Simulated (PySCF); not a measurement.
From one molecule to another.

First species: C₆H₆F₂.
Atom-mapped SMILES: `[F:1][C:2]1=[C:3]([F:4])[CH2:5][CH:6]=[CH:7][CH2:8]1` (hydrogens: H9, H10 on C5; H11 on C6; H12 on C7; H13, H14 on C8)

Second species: C6H6F2.
SMILES: `FC1=C(F)CCC=C1`

Levels: CAM-B3LYP/def2-SVPD for dipole moment, HOMO energy, LUMO energy, HOMO–LUMO gap, static isotropic polarisability and electronic spatial extent ⟨r²⟩ about the centre of nuclear charge; TDDFT CAM-B3LYP/def2-SVPD for lowest singlet excitation; TDA CAM-B3LYP/def2-SVPD for lowest triplet excitation (Tamm–Dancoff); GFN2-xTB for rotational constant A and rotational constant C. Geometries: GFN2-xTB. All species are isolated and taken at one optimised geometry, non-relativistic unless stated. Electronic properties by PySCF.

Values for the first species:

* Dipole moment: 3.14 D
* HOMO energy: -8.36 eV
* LUMO energy: 1.23 eV
* HOMO–LUMO gap: 9.59 eV
* Lowest singlet excitation: 6.38 eV
* Lowest triplet excitation (Tamm–Dancoff): 4.47 eV
* Static isotropic polarisability: 67.5 au
* Electronic spatial extent ⟨r²⟩ about the centre of nuclear charge: 888 bohr²
* Rotational constant A: 2.954 GHz
* Rotational constant C: 1.253 GHz

Problem. Estimate the same properties for the second species, and the change in each.

Solution. 
```csv
property,first,second,second less first
dipole moment,3.14 D,3.30 D,+0.16 D
HOMO energy,-8.36 eV,-7.71 eV,+0.65 eV
LUMO energy,1.23 eV,0.12 eV,-1.11 eV
HOMO–LUMO gap,9.59 eV,7.83 eV,-1.76 eV
lowest singlet excitation,6.38 eV,4.87 eV,-1.51 eV
lowest triplet excitation (Tamm–Dancoff),4.47 eV,2.91 eV,-1.56 eV
static isotropic polarisability,67.5 au,68.4 au,+0.9 au
electronic spatial extent ⟨r²⟩ about the centre of nuclear charge,888 bohr²,884 bohr²,-4 bohr²
rotational constant A,2.954 GHz,2.961 GHz,+0.007 GHz
rotational constant C,1.253 GHz,1.271 GHz,+0.018 GHz
```

On the first: The dipole matches unit charges of opposite sign 0.65 Å apart (1 e·Å = 4.8032 D). In wavenumbers S1 is 51400 cm⁻¹ (1 eV = 8065.54 cm⁻¹).

On the second: The vertical singlet–triplet gap S1 − T1 is 1.96 eV (TDDFT singlet less Tamm–Dancoff triplet; S1: HOMO→LUMO, weight 0.98; T1: HOMO→LUMO, weight 0.93). In wavenumbers S1 is 39300 cm⁻¹ (1 eV = 8065.54 cm⁻¹).

Time and hardware: of two timed runs behind this (TDDFT CAM-B3LYP/def2-SVPD; inputs of 14 atoms), the shorter took 44 s of wall time and the longer 80 s, on one thread of Arm Neoverse N1 or Arm Neoverse V2. The hosts were shared with other jobs.
